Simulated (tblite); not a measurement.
Compound: C5HF2N (charge -1 and doublet state).
Numbering: `[N-:1]=[C:2]/[C:3]([F:4])=[C:5]1[CH:6]=[C:7]\1[F:8]` (hydrogens: H9 on C6)
Bond orders are those of one Lewis drawing.

Computed with GFN2-xTB (tblite), gas phase: L-BFGS steps from a force-field or distance-geometry start until the largest atomic force falls under 0.01 eV/Å.

Step 19: E = -642.8872 eV
```
atom  x, y, z in Å  |  force x, y, z in eV/Å
N1      2.7658    0.9059    1.2017   -0.035   0.011   0.012
C2      1.9770    0.3507    0.5539    0.001  -0.036  -0.026
C3      1.0371   -0.3036   -0.2130   -0.010  -0.013  -0.010
F4      1.5354   -1.3401   -1.0224    0.028   0.039  -0.013
C5     -0.2822    0.0058   -0.2773   -0.011  -0.048   0.002
C6     -1.3580    0.6911    0.2274    0.060   0.050   0.015
C7     -1.6292   -0.1876   -0.8691    0.032  -0.001   0.046
F8     -2.3524   -1.4164   -0.6668   -0.030  -0.019  -0.008
H9     -1.6799    1.3002    1.0404   -0.034   0.017  -0.019
```

Step 20: E = -642.8877 eV
```
atom  x, y, z in Å  |  force x, y, z in eV/Å
N1      2.7632    0.9081    1.2038   -0.041  -0.004  -0.002
C2      1.9789    0.3492    0.5536   -0.006  -0.025  -0.016
C3      1.0388   -0.3051   -0.2136   -0.018   0.006   0.006
F4      1.5356   -1.3385   -1.0265    0.032   0.027  -0.017
C5     -0.2811    0.0038   -0.2737   -0.002  -0.064  -0.032
C6     -1.3568    0.6906    0.2275    0.042   0.064   0.039
C7     -1.6283   -0.1875   -0.8683    0.029  -0.042   0.047
F8     -2.3562   -1.4166   -0.6659   -0.003   0.019  -0.011
H9     -1.6805    1.3021    1.0379   -0.031   0.018  -0.015
```

Step 21: E = -642.8884 eV
```
atom  x, y, z in Å  |  force x, y, z in eV/Å
N1      2.7592    0.9108    1.2065   -0.043  -0.021  -0.017
C2      1.9810    0.3468    0.5529   -0.017  -0.002   0.003
C3      1.0405   -0.3071   -0.2143   -0.016   0.015   0.017
F4      1.5369   -1.3360   -1.0319    0.035   0.009  -0.023
C5     -0.2801    0.0002   -0.2698    0.010  -0.061  -0.049
C6     -1.3545    0.6907    0.2284    0.017   0.055   0.044
C7     -1.6268   -0.1881   -0.8663    0.012  -0.070   0.043
F8     -2.3609   -1.4168   -0.6654    0.024   0.057  -0.008
H9     -1.6818    1.3055    1.0347   -0.022   0.018  -0.009
```

**Question.** Estimate the geometry and energy of step 22. (The exact step hangs on the optimiser's Hessian estimate; all steps are aligned on step 21, rigid shifts and turns removed.)

**Answer.** E = -642.8890 eV, largest force 0.079 eV/Å
```
atom  x, y, z in Å  |  force x, y, z in eV/Å
N1      2.7546    0.9131    1.2089   -0.033  -0.029  -0.022
C2      1.9824    0.3445    0.5523   -0.033   0.019   0.019
C3      1.0419   -0.3091   -0.2150   -0.007   0.009   0.013
F4      1.5391   -1.3331   -1.0376    0.034  -0.005  -0.026
C5     -0.2794   -0.0045   -0.2666    0.018  -0.035  -0.038
C6     -1.3517    0.6911    0.2300   -0.003   0.027   0.028
C7     -1.6253   -0.1898   -0.8630   -0.008  -0.066   0.029
F8     -2.3648   -1.4164   -0.6656    0.037   0.070   0.003
H9     -1.6831    1.3102    1.0315   -0.005   0.011  -0.007
```

The energy changes by -0.0006 eV. The first-order estimate −F·Δx gives -0.0009 eV and the mean of the old and new forces, exact on a quadratic surface, -0.0006 eV. The step makes an angle of 68° with the force vector and moves no atom by more than 0.007 Å.

The cost below is that of the whole relaxation. Hardware: one thread, Arm Neoverse V2 (aarch64), no GPU, shared host with 48 logical CPUs at a one-minute load of 29. Cost: 0.18 s.
